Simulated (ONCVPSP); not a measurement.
nobelium: variants of one ONCV potential

Base potential:

ONCVPSP 4.0.1 input, shortened (lines: element, Z, core and valence counts, functional; n l f; lmax; l rc ep ncon nbas qcut; lloc lpopt rc5 dvloc0; l nproj debl; icmod fcfact rcfact), revPBE, scalar-relativistic:

```
  No 102.00   13    4  -102130      upf
    1    0    2.00
    2    0    2.00
    2    1    6.00
    3    0    2.00
    3    1    6.00
    3    2   10.00
    4    0    2.00
    4    1    6.00
    4    2   10.00
    4    3   14.00
    5    0    2.00
    5    1    6.00
    5    2   10.00
    5    3   14.00
    6    0    2.00
    6    1    6.00
    7    0    2.00
    3
    0    2.05    0.00    4    7    7.50
    1    2.60    0.00    3    7    6.00
    2    2.05    0.17    4    8    5.10
    3    0.85    0.00    4    9   15.00
    3    5    0.85    0.00
    0    2    2.80
    1    2    2.00
    2    2    3.40
    3    0    0.80
    3    5.75    1.55
```

In the d channel the program set the typed energies aside and used 0.050, 3.450 Ha.

All-electron outer shells of the reference configuration (revPBE, scalar-relativistic, ld1.x):

| shell | level (eV) | outermost node (bohr) | outermost maximum (bohr) |
| --- | --- | --- | --- |
| 6s | -63.98 | 0.64 | 1.09 |
| 6p | -25.57 | 0.73 | 1.35 |
| 5f | -5.75 | 0.36 | 0.79 |
| 7s | -4.05 | 1.45 | 3.12 |

Cutoffs, loose and tight: the cutoffs (Ha) at which the residual kinetic energy of the hardest occupied pseudo-wave falls to 1 and 0.1 mHa per electron. They do not see the model core or the augmentation charge, which bear on the density cutoff. Test errors are all-electron minus pseudo excitation energies from the reference, over the configurations 5f14 6s2 6p6 7s1; 5f14 6s2 6p6 7s0; 5f13 6s2 6p6 7s0; 5f14 6s2 6p6 7s1 7p1. A dash means not determined; rows that change the core or the reference have their own tests.

A true bound ghost makes a file unfit for plane-wave use even where its test errors are small: the radial tests pick states by their node count and pass the ghost by.

| change | outcome | cutoff, loose | cutoff, tight | bound ghosts | GHOST(+) flags above zero | largest test error (meV) |
| --- | --- | --- | --- | --- | --- | --- |
| base | generated, projector energies reset by the program | 102 Ha | 202 Ha | s, p | d | +67 |
| functional LDA (Perdew-Zunger) | generated, projector energies reset by the program | 103 Ha | 209 Ha | s, p | d | +64 |
| core correction Teter function, fcfact 5.75, rcfact 1.18 | generated, projector energies reset by the program | 102 Ha | 202 Ha | s, p | d | +75 |
| d: rc 2.02 | generated, projector energies reset by the program | 102 Ha | 202 Ha | s, p | d | +67 |
| core correction Teter function, fcfact 3, rcfact 1.25 | generated, projector energies reset by the program | 102 Ha | 202 Ha | s, p | d | +75 |

Question: What comes out with this change to the base: f: rc 0.94?

Answer: outcome: generated, projector energies reset by the program; cutoff, loose: 96 Ha; cutoff, tight: 109 Ha; bound ghosts: s, p; GHOST(+) flags above zero: d; largest test error (meV): +62.

Question: What comes out with this change to the base: reference 5f14 6s2 6p6 6d1 7s1; wave d scattering state at 0.17 Ha: rc 2.05 bohr, ncon 4, nbas 8, qcut 5.1 1/bohr, 2 projectors, debl 3.4 Ha becomes 6d: rc 2.05 bohr, ncon 4, nbas 8, qcut 5.1 1/bohr, 2 projectors, debl 3.4 Ha?

Answer: outcome: generated; cutoff, loose: 102 Ha; cutoff, tight: 202 Ha; bound ghosts: s, p; GHOST(+) flags above zero: d; largest test error (meV): +3.8 over the solved tests; 2 of 4 tests not solved or not reliable.

Time and hardware: 7 timed runs behind this took 5 to 6.1 s of wall time each (median 5.9 s), on one thread (processor not recorded).
